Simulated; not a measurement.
The numbers below are computed, except where a source is named.
All-electron atom: the neptunium ion Np15+ in [Xe] 4f14 5d10 (the NIST ground configuration).

Level of theory: Dirac Kohn-Sham, relativistic LDA (MacDonald-Vosko exchange, VWN5 correlation), spin-unpolarised, spherical densities, finite nucleus; Fermi nuclear charge, rms radius 5.7436 fm (a radial shooting solver on a logarithmic mesh with Libxc functionals).

Energy parts (eV):
| part | energy |
|---|---|
| total | -781363.98 |
| kinetic | 956586.37 |
| electron-nucleus | -1997806.49 |
| Hartree | 270551.98 |
| exchange-correlation | -10695.84 |

Orbitals (lengths in bohr, moments of r in powers of bohr; r(max) is where P^2 peaks):
| orbital | occ. | eigenvalue (eV) | <r^2> | r(max) | <r^4> |
|---|---|---|---|---|---|
| 1s1/2 | 2 | -118061.3 | 0.0002568 | 0.008023 | 1.889e-07 |
| 2s1/2 | 2 | -22375.04 | 0.003772 | 0.04802 | 0.00002545 |
| 2p1/2 | 2 | -21624.31 | 0.002591 | 0.03416 | 0.00001448 |
| 2p3/2 | 4 | -17649.77 | 0.003751 | 0.04318 | 0.00002766 |
| 3s1/2 | 2 | -5867.771 | 0.02436 | 0.1355 | 0.0009020 |
| 3p1/2 | 2 | -5520.138 | 0.02183 | 0.1252 | 0.0007613 |
| 3p3/2 | 4 | -4600.372 | 0.02791 | 0.1431 | 0.001219 |
| 3d3/2 | 4 | -4042.420 | 0.02088 | 0.1098 | 0.0007672 |
| 3d5/2 | 6 | -3855.581 | 0.02250 | 0.1146 | 0.0008780 |
| 4s1/2 | 2 | -1695.470 | 0.1125 | 0.3010 | 0.01814 |
| 4p1/2 | 2 | -1537.029 | 0.1118 | 0.2965 | 0.01835 |
| 4p3/2 | 4 | -1294.879 | 0.1390 | 0.3312 | 0.02813 |
| 4d3/2 | 4 | -1040.166 | 0.1376 | 0.3183 | 0.02913 |
| 4d5/2 | 6 | -995.4060 | 0.1461 | 0.3282 | 0.03276 |
| 4f5/2 | 6 | -659.0482 | 0.1379 | 0.2775 | 0.03364 |
| 4f7/2 | 8 | -647.1696 | 0.1420 | 0.2819 | 0.03558 |
| 5s1/2 | 2 | -572.2358 | 0.4690 | 0.6204 | 0.3056 |
| 5p1/2 | 2 | -509.0104 | 0.5034 | 0.6361 | 0.3566 |
| 5p3/2 | 4 | -448.1063 | 0.6155 | 0.7053 | 0.5302 |
| 5d3/2 | 4 | -352.7907 | 0.7324 | 0.7524 | 0.7716 |
| 5d5/2 | 6 | -342.9888 | 0.7717 | 0.7736 | 0.8542 |

The highest occupied level is 5d5/2 at -342.99 eV. The density falls to 0.001 e/bohr^3 at r = 1.96 bohr. Summed over all electrons, <r^2> = 16.81 bohr^2, which gives a Langevin (diamagnetic) susceptibility term of -13.3 x 10^-6 cm^3/mol. For comparison, the ionisation energy in NIST's Atomic Spectra Database is 355 eV (theoretical). In exact Kohn-Sham theory the highest level is minus the ionisation energy; the functional's error, spin-orbit coupling or QED terms that a run lacks, the filling of open shells and the uncertainty of a tabulated value can all part the two.

Run time: the run behind this took 0.14 s of wall time on one thread (processor not recorded).
